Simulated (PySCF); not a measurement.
**How methods differ on the ionisation energy of Po⁶⁸⁺**

Po⁶⁸⁺ [Ne] 3s2 3p4 [3p1/2^2 3p3/2^2, M_J = 2] → Po⁶⁹⁺ [Ne] 3s2 3p3 [3p1/2^2 3p3/2^1, M_J = 3/2], as a difference of total energies. Calculation: PySCF 2.14, in an uncontracted even-tempered set (17 s from 24 bohr⁻², ratio 2.4; 15 p from 31 bohr⁻², ratio 2.4; 4 d from 110 bohr⁻², ratio 2.6; 4 f from 160 bohr⁻², ratio 2.6); the two-component X2C-1e Hamiltonian. Correlated levels: 1s2 frozen; the 50 highest virtual spinors dropped. "Screened" scales the spin-orbit matrix elements by Boettger's factors to mimic the two-electron term; Breit and QED terms are absent.

```
                    method  ionisation energy (eV)
           GHF (spin-free)                  8270.8
          GMP2 (spin-free)                  8272.2
 GHF (screened spin-orbit)                  8105.9
GMP2 (screened spin-orbit)                  8106.5
```

Breit and QED terms and the two-electron picture change are absent.

The spin-free rows relax to the high-spin LS determinant and lack the spin-orbit shift.

The labels give the starting determinants; with spin-orbit coupling the two ends relaxed to ⟨J²⟩ = 6.00, ⟨L²⟩ = 3.35, ⟨S²⟩ = 1.42 and ⟨J²⟩ = 3.75, ⟨L²⟩ = 2.65, ⟨S²⟩ = 1.50.

For comparison: 8100 ± 50 eV (theoretical estimate listed by NIST; NIST Atomic Spectra Database, ionization energies).
